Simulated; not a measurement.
Ts, 117 electrons, occupied as [Rn] 5f14 6d10 7s2 7p5 (a chosen configuration; the ground configuration is not known).

Calculated with a radial shooting solver on a logarithmic mesh with Libxc functionals: non-relativistic Kohn-Sham, TPSS, spin-polarised, spherical densities, point nucleus; open shells are filled with parallel spins first (spin-orbit coupling, left out, can overturn this in heavy ions); meta-GGA in the generalised Kohn-Sham scheme; relativity is left out, which matters for an element this heavy.

Energy parts (hartree):
total: -45404.7653
kinetic: 45397.7501
electron-nucleus: -107455.9382
Hartree: 17295.0174
exchange-correlation: -641.5946

Orbitals (lengths in bohr, moments of r in powers of bohr; r(max) is where P^2 peaks):
orbital	occ.	eigenvalue (hartree)	r(max)	<r^2>
1s up	1	-6084.065	0.008574	0.0002223
1s down	1	-6084.065	0.008574	0.0002223
2s up	1	-1108.698	0.04609	0.003355
2s down	1	-1108.698	0.04609	0.003355
2p up	3	-1080.733	0.03558	0.002449
2p down	3	-1080.733	0.03558	0.002449
3s up	1	-303.9430	0.1228	0.01951
3s down	1	-303.9428	0.1228	0.01951
3p up	3	-289.5731	0.1145	0.01760
3p down	3	-289.5729	0.1145	0.01760
3d up	5	-262.7947	0.08844	0.01304
3d down	5	-262.7945	0.08844	0.01304
4s up	1	-88.65043	0.2597	0.08081
4s down	1	-88.65019	0.2597	0.08081
4p up	3	-81.47423	0.2550	0.07933
4p down	3	-81.47395	0.2550	0.07933
4d up	5	-67.99588	0.2409	0.07468
4d down	5	-67.99558	0.2409	0.07468
4f up	7	-48.98037	0.1963	0.06251
4f down	7	-48.98009	0.1963	0.06251
5s up	1	-23.27570	0.5031	0.2985
5s down	1	-23.27529	0.5031	0.2985
5p up	3	-20.04658	0.5091	0.3112
5p down	3	-20.04612	0.5091	0.3112
5d up	5	-14.14188	0.5206	0.3412
5d down	5	-14.14129	0.5206	0.3412
5f up	7	-6.43389	0.5405	0.4171
5f down	7	-6.43299	0.5405	0.4170
6s up	1	-4.55005	0.9855	1.204
6s down	1	-4.54832	0.9857	1.204
6p up	3	-3.38677	1.033	1.368
6p down	3	-3.38508	1.033	1.367
6d up	5	-1.45930	1.164	1.942
6d down	5	-1.45634	1.164	1.935
7s up	1	-0.50300	2.200	6.886
7s down	1	-0.48280	2.191	6.875
7p up	3	-0.24702	2.510	9.809
7p down	2	-0.22680	2.514	9.980

The highest occupied level is 7p down at -6.172 eV. Spin moment in Bohr magnetons: 1. The spin density at the nucleus is -0.4950 e/bohr^3 (1s -0.0164, 2s 0.0092, 3s 0.0153, 4s 0.0087, 5s 0.0294, 6s 0.1100, 7s -0.6512). The electron density at the nucleus is 1.165e+06 e/bohr^3.

Time and hardware: the run behind this took 0.29 s of wall time on one thread (processor not recorded).
